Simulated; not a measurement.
The californium ion Cf47+, 51 electrons, occupied as [Kr] 4d10 4f5.

Method: scalar-relativistic Kohn-Sham, PBE, spin-polarised, spherical densities, finite nucleus; open shells are filled with parallel spins first (spin-orbit coupling, left out, can overturn this in heavy ions); Fermi nuclear charge, rms radius 5.84 fm (estimated from 0.836 A^(1/3) + 0.57 fm); computed with a radial shooting solver on a logarithmic mesh with Libxc functionals.

Energy parts (hartree):
total: -31501.0814
kinetic: 38352.3005
electron-nucleus: -76709.5500
Hartree: 7299.2876
exchange-correlation: -443.1195

Orbitals (lengths in bohr, moments of r in powers of bohr):
[
 {"orbital": "1s down", "occ.": "1", "eigenvalue (hartree)": "-5056.379", "<r>": "0.01240"},
 {"orbital": "1s up", "occ.": "1", "eigenvalue (hartree)": "-5056.378", "<r>": "0.01240"},
 {"orbital": "2s up", "occ.": "1", "eigenvalue (hartree)": "-1031.351", "<r>": "0.05198"},
 {"orbital": "2s down", "occ.": "1", "eigenvalue (hartree)": "-1031.339", "<r>": "0.05198"},
 {"orbital": "2p up", "occ.": "3", "eigenvalue (hartree)": "-851.2963", "<r>": "0.04934"},
 {"orbital": "2p down", "occ.": "3", "eigenvalue (hartree)": "-851.2841", "<r>": "0.04934"},
 {"orbital": "3s up", "occ.": "1", "eigenvalue (hartree)": "-321.7724", "<r>": "0.1338"},
 {"orbital": "3s down", "occ.": "1", "eigenvalue (hartree)": "-321.4422", "<r>": "0.1337"},
 {"orbital": "3p up", "occ.": "3", "eigenvalue (hartree)": "-272.3243", "<r>": "0.1392"},
 {"orbital": "3p down", "occ.": "3", "eigenvalue (hartree)": "-271.9647", "<r>": "0.1391"},
 {"orbital": "3d up", "occ.": "5", "eigenvalue (hartree)": "-233.8495", "<r>": "0.1269"},
 {"orbital": "3d down", "occ.": "5", "eigenvalue (hartree)": "-233.5704", "<r>": "0.1268"},
 {"orbital": "4s up", "occ.": "1", "eigenvalue (hartree)": "-134.8502", "<r>": "0.2774"},
 {"orbital": "4s down", "occ.": "1", "eigenvalue (hartree)": "-134.3881", "<r>": "0.2777"},
 {"orbital": "4p up", "occ.": "3", "eigenvalue (hartree)": "-117.6949", "<r>": "0.2965"},
 {"orbital": "4p down", "occ.": "3", "eigenvalue (hartree)": "-117.2763", "<r>": "0.2969"},
 {"orbital": "4d up", "occ.": "5", "eigenvalue (hartree)": "-102.6342", "<r>": "0.2989"},
 {"orbital": "4d down", "occ.": "5", "eigenvalue (hartree)": "-102.2150", "<r>": "0.2994"},
 {"orbital": "4f up", "occ.": "5", "eigenvalue (hartree)": "-88.57001", "<r>": "0.2776"},
 {"orbital": "4f down", "occ.": "0", "eigenvalue (hartree)": "-88.05878", "<r>": "0.2783"}
]

The highest occupied level is 4f up at -2410.1 eV. Spin moment in Bohr magnetons: 5. Summed over all electrons, <r^2> = 2.622 bohr^2, which gives a Langevin (diamagnetic) susceptibility term of -2.08 x 10^-6 cm^3/mol. The density falls to 0.001 e/bohr^3 at r = 0.88 bohr. The electron density at the nucleus is 1.147e+07 e/bohr^3 (large components only). The spin density at the nucleus is -150.1 e/bohr^3 (1s 0.4, 2s -36.7, 3s -352.4, 4s 238.6).

The run behind this needed 0.21 s of wall time on one thread (processor not recorded).
